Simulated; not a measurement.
Calculated with an electronic-structure code (gas phase, PBE0-D4/def2-TZVP geometries, no zero-point term in ΔE). CBS: MP2 limit from def2 TZ/QZ plus the TZ coupled-cluster correction, frozen cores. This one scheme is used for every species. DFT in def2-TZVPP. Elements past krypton have def2 core potentials. For In outer-core shells are correlated without core-valence functions, which leaves a few kJ/mol of doubt a bond. One conformer a species, not always the lowest.

`C[C](C)(C)[In]([F])[Cl]` + `O=CO` → `CC(C)(C)OC=O` + `[F][InH][Cl]`  (substitution at a C–In bond)

Q: Is it downhill or uphill in electronic energy at CCSD(T)/CBS, and by how much? (An estimate is asked.)

A: the program gave: Uphill: ΔE = +0.44 eV.

Q: What do these levels give: r2SCAN-D4, PBE-QIDH, PBE, BHLYP, CAM-B3LYP, LC-ωPBE, CCSD(T)/def2-SVP, HF/def2-TZVPP, MP2/def2-TZVPP, SCS-MP2/def2-TZVPP, MP2/def2-QZVPP, CCSD/CBS(def2)? (Estimate.)

A: the program gave: r2SCAN-D4 0.31, PBE-QIDH 0.36, PBE 0.43, BHLYP 0.22, CAM-B3LYP 0.21, LC-ωPBE 0.24, CCSD(T)/def2-SVP 0.23, HF/def2-TZVPP 0.09, MP2/def2-TZVPP 0.51, SCS-MP2/def2-TZVPP 0.43, MP2/def2-QZVPP 0.55, CCSD/CBS(def2) 0.41 eV.

Largest T1 diagnostic among the species: 0.016.

From PBE to PBE0 (25 % exact exchange), in def2-TZVPP and without D4, ΔE moves by −0.07 eV. In def2-TZVPP, CCSD(T) changes the Hartree–Fock value by +0.27 eV (the triples alone add +0.03 eV) and MP2 changes it by +0.41 eV.

Wall times of runs on species here (4 to 17 atoms): CCSD(T)/def2-SVP single point (4 runs), 0.75 to 4.2 s each on 2 threads, plus one NVIDIA H100 GPU for 2 of the runs; CCSD(T)/def2-QZVPP single point, 8 min on 2 threads. They ran on AMD EPYC or AMD EPYC 7R13 (where recorded). Some hosts and some GPUs were shared, so the times are rough. The program was a development build.
